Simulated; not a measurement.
Fractional charge and spin in the 6s shell of radon: the spin-up occupation runs from 0 to 1 and the spin-down occupation from 0 to 1; the fullest corner is Rn, [Xe] 4f14 5d10 6p6 6s(up 1, down 1). Method: scalar-relativistic Kohn-Sham, r2SCAN, spin-polarised, spherical densities, finite nucleus; meta-GGA in the generalised Kohn-Sham scheme; Fermi nuclear charge, rms radius of each element as measured or else 0.836 A^(1/3) + 0.57 fm; computed with a radial shooting solver on a logarithmic mesh with Libxc functionals. Energy (eV) above the fullest corner. The planes named below are the two flat planes that join the four corners, with an edge along up + down = one added electron.

down \ up       0    0.25     0.5    0.75       1
0          64.933  54.511  44.715  35.539  26.975
0.25       54.511  44.813  35.729  27.253  19.376
0.5        44.715  35.729  27.346  19.557  12.355
0.75       35.539  27.253  19.557  12.443   5.900
1          26.975  19.376  12.355   5.900   0.000

Corners above the fullest one (they belong to Rn+ and the next ion): (up 1, down 0) 26.975 eV, (up 0, down 1) 26.975 eV, (up 0, down 0) 64.933 eV. With half an added electron in each spin the energy lies 0.371 eV from the planes, and with half an added electron in spin up alone -1.239 eV. The planes are only a guide here: the flat-plane condition holds for ground states with one frontier orbital, while this shell lies below other occupied shells, so the corners above the fullest one are inner-hole states and not the ground states of those ions.

Run times: 15 timed runs behind this took 0.32 to 5.5 s of wall time each (median 0.34 s), on one thread (processor not recorded).
